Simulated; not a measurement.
Consider the germylene loss: `C[N]([GeH3])[SiH2]O` → `CN[SiH2]O` + `[GeH2]`.

Program: an electronic-structure code. Geometries: PBE0-D4/def2-TZVP. ΔE: electronic, gas phase. CCSD(T)/CBS is the MP2 limit (def2-TZVPP, def2-QZVPP) plus CCSD(T) − MP2 in def2-TZVPP, frozen cores. Functionals use def2-TZVPP. For Ge outer-core shells are correlated without core-valence functions, which leaves a few kJ/mol of doubt a bond. Scalar relativity is left out up to krypton. One conformer a species, not always the lowest.

| level | ΔE (kJ/mol) |
| --- | --- |
| r2SCAN-D4 | 186.9 |
| MP2/def2-QZVPP | 200.6 |

Task: What does CCSD(T)/CBS give? (Estimate.)

Result: the program gave: +179.7 kJ/mol. The listed levels differ from it by 7.2, 20.9 kJ/mol.

Largest T1 diagnostic among the species: 0.012.

The D4 term adds +19.0 kJ/mol with B3LYP and +10.4 kJ/mol with PBE0; it sums over pairs of atoms, weighted by their polarisabilities, and B3LYP, whose exchange is more repulsive, gets the larger term. In def2-TZVPP, CCSD(T) changes the Hartree–Fock value by +39.9 kJ/mol (the triples alone add +6.9 kJ/mol) and MP2 changes it by +58.4 kJ/mol. From PBE to PBE0 (25 % exact exchange), in def2-TZVPP and without D4, ΔE moves by +11.1 kJ/mol.

B3LYP here is the variant with VWN-RPA as its local correlation; programs differ in this.

CCSD(T)/CBS has its own doubt, a few kJ/mol and more with outer-core shells, so smaller differences from it don't rank the levels.

Wall times of runs on species here (3 to 14 atoms): PBE0-D4/def2-TZVPP single point (3 runs), 0.55 to 6 s each on 2 threads, plus one NVIDIA H100 GPU for one of the runs; PBE0-D4/def2-TZVP vibrational analysis (2 runs), 3 s to 2.4 min each on 2 threads. They ran on AMD EPYC 7R13 or Arm Neoverse V2 (where recorded). Some hosts and some GPUs were shared with other jobs. The program was a development build.
